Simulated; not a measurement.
Born–Oppenheimer molecular dynamics of ClF2HSi (5 atoms, charge 0, multiplicity 1). It starts from a relaxed structure.

These are results of RKS PBE/def2-SVP, not measurements.

| Property | Result |
| --- | --- |
| ensemble | NVT, Nosé–Hoover chain |
| time step | 0.5 fs |
| steps asked | 250 |
| set temperature | 500 K |
| thermostat | time constant 100 fs, chain length 3 (defaults) |
| seed | 831677 |

Frames 5 fs apart, positions in Å, forces in eV/Å.

Velocities at 35 fs (Å/ps):

```
Si 1.16 -6.16 1.76
F -0.38 0.65 -1.94
H 7.08 17.33 -2.90
Cl -1.37 1.88 -0.85
F 0.84 4.02 1.09
```

```xyz
5
Properties=species:S:1:pos:R:3:forces:R:3 time_fs=35 energy_less_start_eV=0.086 T=293
Si 0.009 0.047 -0.010 0.01 -0.78 0.28
F 0.000 -0.045 1.631 -0.08 0.37 -0.72
H 1.419 -0.171 -0.482 -0.26 0.50 0.07
Cl -1.012 1.711 -0.714 0.42 -0.44 0.32
F -0.770 -1.292 -0.522 -0.09 0.36 0.06
5
Properties=species:S:1:pos:R:3:forces:R:3 time_fs=40 energy_less_start_eV=0.061 T=362
Si 0.015 0.016 0.000 0.04 1.37 -0.17
F -0.002 -0.040 1.618 -0.04 0.17 -0.02
H 1.421 -0.037 -0.486 -0.08 0.11 0.04
Cl -1.017 1.718 -0.717 0.59 -0.87 0.48
F -0.767 -1.272 -0.517 -0.50 -0.77 -0.33
5
Properties=species:S:1:pos:R:3:forces:R:3 time_fs=45 energy_less_start_eV=0.140 T=164
Si 0.022 -0.004 0.007 -0.13 2.75 -0.69
F -0.005 -0.032 1.604 -0.01 -0.01 0.73
H 1.405 0.126 -0.483 0.19 -0.28 -0.04
Cl -1.018 1.720 -0.717 0.58 -1.05 0.55
F -0.770 -1.260 -0.516 -0.63 -1.40 -0.55
5
Properties=species:S:1:pos:R:3:forces:R:3 time_fs=50 energy_less_start_eV=0.160 T=116
Si 0.027 -0.002 0.009 -0.20 2.50 -1.23
F -0.008 -0.025 1.599 0.01 -0.09 0.98
H 1.419 0.225 -0.483 -0.12 -0.53 0.08
Cl -1.016 1.715 -0.713 0.47 -0.98 0.51
F -0.781 -1.266 -0.521 -0.17 -0.89 -0.33
5
Properties=species:S:1:pos:R:3:forces:R:3 time_fs=55 energy_less_start_eV=0.083 T=322
Si 0.031 0.020 0.002 -0.97 0.89 -0.83
F -0.011 -0.018 1.606 0.02 -0.05 0.42
H 1.419 0.204 -0.470 0.12 -0.43 -0.04
Cl -1.010 1.703 -0.706 0.32 -0.64 0.35
F -0.794 -1.282 -0.531 0.51 0.22 0.10
5
Properties=species:S:1:pos:R:3:forces:R:3 time_fs=60 energy_less_start_eV=0.047 T=426
Si 0.026 0.051 -0.013 -0.89 -1.01 0.07
F -0.014 -0.012 1.618 0.02 0.09 -0.47
H 1.439 0.083 -0.463 -0.02 -0.13 -0.05
Cl -1.002 1.686 -0.696 0.05 -0.01 0.08
F -0.801 -1.296 -0.539 0.85 1.07 0.37
5
Properties=species:S:1:pos:R:3:forces:R:3 time_fs=65 energy_less_start_eV=0.111 T=273
Si 0.015 0.073 -0.028 -0.02 -2.54 0.87
F -0.017 -0.005 1.625 0.00 0.23 -1.04
H 1.447 -0.068 -0.467 -0.37 0.26 0.02
Cl -0.993 1.670 -0.685 -0.32 0.77 -0.26
F -0.797 -1.298 -0.543 0.72 1.28 0.41
5
Properties=species:S:1:pos:R:3:forces:R:3 time_fs=70 energy_less_start_eV=0.145 T=195
Si 0.003 0.075 -0.036 0.18 -2.72 1.42
F -0.020 0.006 1.619 -0.02 0.25 -1.02
H 1.390 -0.164 -0.471 0.25 0.43 -0.14
Cl -0.987 1.658 -0.676 -0.59 1.29 -0.48
F -0.785 -1.284 -0.543 0.19 0.73 0.22
5
Properties=species:S:1:pos:R:3:forces:R:3 time_fs=75 energy_less_start_eV=0.098 T=326
Si -0.008 0.054 -0.032 0.97 -1.20 1.02
F -0.023 0.019 1.600 -0.01 0.13 -0.33
H 1.376 -0.159 -0.502 0.20 0.41 -0.04
Cl -0.984 1.654 -0.670 -0.58 1.23 -0.46
F -0.771 -1.260 -0.539 -0.58 -0.56 -0.18
5
Properties=species:S:1:pos:R:3:forces:R:3 time_fs=80 energy_less_start_eV=0.099 T=339
Si -0.010 0.024 -0.020 1.84 1.11 -0.17
F -0.026 0.035 1.577 0.02 -0.07 0.84
H 1.401 -0.062 -0.540 -0.31 0.14 0.23
Cl -0.985 1.659 -0.667 -0.36 0.71 -0.27
F -0.763 -1.244 -0.538 -1.19 -1.90 -0.63
5
Properties=species:S:1:pos:R:3:forces:R:3 time_fs=85 energy_less_start_eV=0.125 T=285
Si 0.002 0.001 -0.008 0.79 2.15 -1.15
F -0.030 0.049 1.565 0.04 -0.22 1.74
H 1.376 0.071 -0.534 0.25 -0.24 0.05
Cl -0.989 1.668 -0.666 -0.15 0.16 -0.08
F -0.769 -1.250 -0.545 -0.94 -1.85 -0.56
5
Properties=species:S:1:pos:R:3:forces:R:3 time_fs=90 energy_less_start_eV=0.106 T=350
Si 0.021 -0.005 -0.006 -0.41 1.49 -1.46
F -0.033 0.062 1.573 0.06 -0.33 1.41
H 1.395 0.153 -0.513 0.23 -0.44 0.01
Cl -0.994 1.679 -0.665 0.05 -0.23 0.02
F -0.787 -1.279 -0.558 0.06 -0.49 0.01
```

Of the whole run (125 fs, mean temperature of the second half 315 K): The conserved energy stayed within 0.06 meV per atom of its start (net change 0.057 meV per atom), so the integration is sound. The mean temperature of the second half is 37 % below the set value. A run of 0.12 ps of so small a system gives no equilibrium averages.

The run took 2.5 min on 1 thread of AMD EPYC 9R45 96-Core Processor (Zen 5), on a shared host, peak memory 0.12 GiB.
